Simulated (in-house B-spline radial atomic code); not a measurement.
# PBE excitations of the actinium ion Ac³⁺

Method: PBE. Computed with an all-electron radial atomic-structure program (B-spline basis): linear response of the closed shell [Xe] 4f14 5d10 6s2 6p6 with the functional's adiabatic kernel; scalar-relativistic (spin-free one-electron X2C), finite nucleus, no spin-orbit coupling, no double excitations, S, P, D and F terms only; shells from n = 4 respond. Only terms of natural parity with L up to 3 were computed.

Spin-orbit coupling is strong here, so these LS terms don't match observed levels.

Command:
```bash
python run_td.py task.json out
```
Settings (radii: box in bohr, nucleus in fm):
```
Z                        89
electrons                86
configuration            [Xe] 4f14 5d10 6s2 6p6
hamiltonian              x2c
method                   pbe,pbe
box_radius               23.08
rms_radius               5.66974
intervals                71
```

Run time, properties included: 4 s on 1 thread of Intel(R) Xeon(R) Platinum 8488C (Sapphire Rapids), on a shared host.

The lowest states, in the order of their Tamm-Dancoff energies; the method's threshold (minus the highest occupied level) is 41.34 eV. Labels give the largest channel, * marks a mixed state, and oscillator strengths are full-response dipole values. Semilocal kernels can invert the small singlet-triplet splittings of Rydberg terms. Energies in eV:

```tsv
state	full response	Tamm-Dancoff	oscillator strength
6p → 6d 3P	19.171	19.233	-
6p → 5f 3D	19.260	19.322	-
6p → 6d 3F	19.478	19.542	-
6p → 6d 1F	20.640	20.658	-
6p → 7s 3P	20.819	20.824	-
6p → 7s 1P	?	?	?
6p → 5f 1D	22.411	22.605	-
6p → 6d 1P	23.988	24.562	5.76
6p → 7p 3S	?	?	-
6p → 7p 3D	25.999	26.005	-
```

Where does 6p → 7p 3S lie?

At 25.694 eV in full response, 25.706 eV in Tamm-Dancoff.

Where does 6p → 7s 1P lie?

At 21.104 eV in full response, 21.126 eV in Tamm-Dancoff, oscillator strength 0.306.

How large is the singlet-triplet splitting of 6p → 6d (F terms) in Tamm-Dancoff?

1.12 eV, from the unrounded values.

What polarisabilities and dispersion coefficient does the method give?

Dipole 10.01 bohr³, quadrupole 42.33 bohr⁵, C6 79.5 hartree·bohr⁶ for two such species.
